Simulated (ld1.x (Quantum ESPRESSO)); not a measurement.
Transferability test, TM potential for Np (Z = 93)

```
Element                 : neptunium
Generator               : ld1.x (Quantum ESPRESSO) 7.5
Type                    : norm-conserving Troullier–Martins (Kleinman–Bylander form)
Functional              : LDA (PZ)
Relativity              : scalar-relativistic
Frozen core             : [Xe] 4f14 5d10
Valence charge          : 15
Reference configuration : 5f4 6s2 6p6 6d0 7s0 7p0 (charge +3)
Partial waves           : 6p (bound): rc 2.10 bohr; 6d (bound, empty): rc 3.55 bohr; 5f (bound): rc 1.55 bohr; 6s (bound): rc 2.20 bohr
Local potential         : the s channel
Core correction         : Bessel-smoothed model core inside 0.80 bohr
```

Energies are relative to the spin-unpolarised reference configuration 5f4 6s2 6p6 6d0 7s0 7p0; without spin polarisation the order of configurations can differ from experiment. Spin-polarised rows fill each open shell by Hund’s rule, majority spin first.

(1) Give the all-electron excitation energy and the error of the potential for: 5f4 6s2 6p6 6d1 7s2 7p0; 5f4 6s2 6p6 6d1 7s1 7p0; 5f4 6s2 6p6 6d1 7s0 7p0; 5f3 6s2 6p6 6d2 7s2 7p0; 5f4 6s2 6p6 6d1 7s0 7p2; 5f4 6s1 6p6 6d1 7s2 7p0; 5f4 6s2 6p6 6d1.5 7s1.5 7p0; 5f4 6s2 6p6 6d0 7s0 7p0 (spin-polarised); 5f4 6s2 6p6 6d1 7s2 7p0 (spin-polarised).

Levels in the configuration 5f4 6s2 6p6 6d0 7s0 7p0 (spin-polarised):

| level | all-electron (eV) | pseudo (eV) |
| --- | --- | --- |
| 5f up | -28.137 | -28.160 |
| 6s up | -74.119 | -74.126 |
| 6p up | -47.547 | -47.603 |
| 6s down | -72.103 | -72.059 |
| 6p down | -45.976 | -45.901 |

Results:

(1)

| valence configuration | charge | ΔE all-electron (eV) | error AE − PS (meV) |
| --- | --- | --- | --- |
| 5f4 6s2 6p6 6d1 7s2 7p0 | 0 | -38.180 | +2345 |
| 5f4 6s2 6p6 6d1 7s1 7p0 | +1 | -31.132 | +1500 |
| 5f4 6s2 6p6 6d1 7s0 7p0 | +2 | -18.575 | +1.2 |
| 5f3 6s2 6p6 6d2 7s2 7p0 | 0 | -34.945 | +3132 |
| 5f4 6s2 6p6 6d1 7s0 7p2 | 0 | -31.174 | +159 |
| 5f4 6s1 6p6 6d1 7s2 7p0 | +1 | 17.094 | +3842 |
| 5f4 6s2 6p6 6d1.5 7s1.5 7p0 | 0 | -37.131 | +1731 |
| 5f4 6s2 6p6 6d0 7s0 7p0 (spin-polarised) | +3 | -2.009 | +85 |
| 5f4 6s2 6p6 6d1 7s2 7p0 (spin-polarised) | 0 | -40.443 | +2377 |

These tests converged, but a pseudo level misses the all-electron one widely, so the file describes the atom poorly there or has found another state: 5f4 6s2 6p6 6d1 7s2 7p0: 5f by 1.3 eV; 5f3 6s2 6p6 6d2 7s2 7p0: 5f by 1.6 eV.

The run behind this needed 3.2 s on one thread (processor not recorded).
